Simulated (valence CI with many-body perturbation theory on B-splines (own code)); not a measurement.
# Bk³⁴⁺: calculated level list

Calculated by valence CI with perturbative core correlation (CI+MBPT): three valence electrons over a frozen Dirac-Fock core [Kr] 4d10 4f14, a basis of 11 s, 11 p, 10 d, 8 f, 5 g, 2 h functions for each j, with the one-electron correlation potential Σ1, the two-electron term Σ2, the three-electron term Σ3, Breit, model QED; selected CI, second order for the rest, scaled by the run's own slope (own B-spline code, finite nucleus).

The last digits are not significant, and no measured levels were compared; by estimate large intervals hold to a few tenths of a per cent, small ones and those within an open d or f shell to about a per cent. The list stops below the first excitations out of the core.

Levels 1 to 7 of 7, with energies above the lowest level, (5s^2 5p1/2) J=1/2. "Leading %" is the weight of the configuration and term that name the level; weights of strongly mixed levels are sums over their largest components and can fall short, so below about 35 % the name and the second component can differ from the true leading terms, or belong to a minority configuration. In the jj column 3d3/2^4 stands for four electrons in 3d with j = 3/2.

```json
{"No.": "1", "Configuration": "5s2 5p", "Term": "2P°", "J": "1/2", "E (cm⁻¹)": "0", "Leading %": "100", "g": "0.661", "Second component": "", "Leading jj": "5s^2 5p1/2 (100 %)"}
{"No.": "2", "Configuration": "5s 5p2", "Term": "4P", "J": "1/2", "E (cm⁻¹)": "628330", "Leading %": "53", "g": "2.124", "Second component": "30 % 5s 5p2 2S", "Leading jj": "5s 5p1/2^2 (99 %)"}
{"No.": "3", "Configuration": "5s2 5p", "Term": "2P°", "J": "3/2", "E (cm⁻¹)": "826750", "Leading %": "99", "g": "1.331", "Second component": "", "Leading jj": "5s^2 5p3/2 (99 %)"}
{"No.": "4", "Configuration": "5s 5p2", "Term": "4P", "J": "3/2", "E (cm⁻¹)": "1380700", "Leading %": "90", "g": "1.645", "Second component": "8 % 5s 5p2 2D", "Leading jj": "5s 5p1/2 5p3/2 (100 %)"}
{"No.": "5", "Configuration": "5s 5p2", "Term": "2D", "J": "5/2", "E (cm⁻¹)": "1428000", "Leading %": "61", "g": "1.349", "Second component": "38 % 5s 5p2 4P", "Leading jj": "5s 5p1/2 5p3/2 (99 %)"}
{"No.": "6", "Configuration": "5s 5p2", "Term": "2D", "J": "3/2", "E (cm⁻¹)": "1488600", "Leading %": "61", "g": "1.004", "Second component": "34 % 5s 5p2 2P", "Leading jj": "5s 5p1/2 5p3/2 (97 %)"}
{"No.": "7", "Configuration": "5s 5p2", "Term": "2P", "J": "1/2", "E (cm⁻¹)": "1495000", "Leading %": "69", "g": "1.268", "Second component": "29 % 5s 5p2 4P", "Leading jj": "5s 5p1/2 5p3/2 (99 %)"}
```

The ionisation energy to 5s2 1S_0 of the next ion comes out as 1241 eV (NIST: 1240 ± 60 eV (theoretical)). All 7 levels together are meant to be complete up to 1777300 cm⁻¹.

Timing: the calculation behind this took 2 min on one thread of Arm Neoverse V1. The host was shared with other jobs, which can slow a run.
